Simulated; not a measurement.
All-electron atom: the einsteinium ion Es4+ in [Rn] 5f7 6f2 (not the ground configuration).

Calculated with a radial shooting solver on a logarithmic mesh with Libxc functionals: scalar-relativistic Kohn-Sham, exchange-only r2SCAN, spin-unpolarised, spherical densities, finite nucleus; meta-GGA in the generalised Kohn-Sham scheme; Fermi nuclear charge, rms radius 5.85 fm (estimated from 0.836 A^(1/3) + 0.57 fm).

Energy parts (hartree):
| part | energy |
|---|---|
| total | -33786.0761 |
| kinetic | 41070.1875 |
| electron-nucleus | -86527.3300 |
| Hartree | 12201.9154 |
| exchange | -530.8490 |

Orbitals (lengths in bohr, moments of r in powers of bohr; <r^-3> diverges for s and p1/2):
orbital	occ.	eigenvalue (hartree)	<r^-3>	<r>
1s	2	-5115.785	-	0.01220
2s	2	-988.0771	-	0.05114
2p	6	-798.3251	65360	0.04873
3s	2	-257.7886	-	0.1321
3p	6	-205.8388	16360	0.1381
3d	10	-165.6316	1684	0.1263
4s	2	-70.65566	-	0.2839
4p	6	-53.68162	4477	0.3088
4d	10	-38.27552	426.9	0.3194
4f	14	-22.62461	97.96	0.3100
5s	2	-18.17575	-	0.5790
5p	6	-12.75911	1139	0.6531
5d	10	-7.44801	93.18	0.7490
6s	2	-4.38449	-	1.220
6p	6	-2.94367	222.0	1.457
5f	7	-2.49115	13.12	0.9926
6d	0	-1.58645	13.20	1.932
7s	0	-1.40781	-	2.621
7p	0	-1.05519	43.90	3.193
6f	2	-0.69369	0.9048	3.453
7f	0	-0.39491	0.4247	6.397

The highest occupied level is 6f at -18.876 eV. The configuration is held as typed, so some empty levels lie below it. Summed over all electrons, <r^2> = 66.27 bohr^2, which gives a Langevin (diamagnetic) susceptibility term of -52.5 x 10^-6 cm^3/mol. The density falls to 0.001 e/bohr^3 at r = 4.80 bohr.

Time and hardware: the calculation behind this needed 0.19 s on one thread (processor not recorded).
